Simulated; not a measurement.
Results of a calculation; reference values are marked as such.
Species: Hs2+. Configuration: [Rn] 5f14 6d4 7s1 7d1 (not the ground configuration).

Code: a radial shooting solver on a logarithmic mesh with Libxc functionals. Model: scalar-relativistic Kohn-Sham, LDA (Slater exchange, Perdew-Wang correlation), spin-unpolarised, spherical densities, finite nucleus; Fermi nuclear charge, rms radius 5.97 fm (estimated from 0.836 A^(1/3) + 0.57 fm).

Energy parts (hartree):
| part | energy |
|---|---|
| total | -42503.3433 |
| kinetic | 54563.2060 |
| electron-nucleus | -111684.4494 |
| Hartree | 15233.5203 |
| exchange-correlation | -615.6201 |

Orbitals (lengths in bohr, moments of r in powers of bohr):
| orbital | occ. | eigenvalue (hartree) | <r> |
|---|---|---|---|
| 1s | 2 | -6395.349 | 0.01052 |
| 2s | 2 | -1279.566 | 0.04411 |
| 2p | 6 | -986.6869 | 0.04359 |
| 3s | 2 | -339.9011 | 0.1147 |
| 3p | 6 | -261.3040 | 0.1232 |
| 3d | 10 | -209.6726 | 0.1133 |
| 4s | 2 | -95.50464 | 0.2451 |
| 4p | 6 | -70.02372 | 0.2722 |
| 4d | 10 | -50.36946 | 0.2809 |
| 4f | 14 | -31.54557 | 0.2680 |
| 5s | 2 | -24.40757 | 0.4871 |
| 5p | 6 | -15.99742 | 0.5599 |
| 5d | 10 | -8.97414 | 0.6368 |
| 6s | 2 | -4.81106 | 1.022 |
| 6p | 6 | -2.67840 | 1.279 |
| 5f | 14 | -2.53830 | 0.7995 |
| 6d | 4 | -1.04675 | 1.818 |
| 7s | 1 | -1.03351 | 2.403 |
| 7p | 0 | -0.62922 | 3.211 |
| 7d | 1 | -0.32669 | 4.921 |
| 6f | 0 | -0.24977 | 4.741 |

The highest occupied level is 7d at -8.890 eV. The configuration is held as typed, so some empty levels lie below it. The density falls to 0.001 e/bohr^3 at r = 4.83 bohr.

Cost: the calculation behind this took 0.17 s on one thread (processor not recorded).
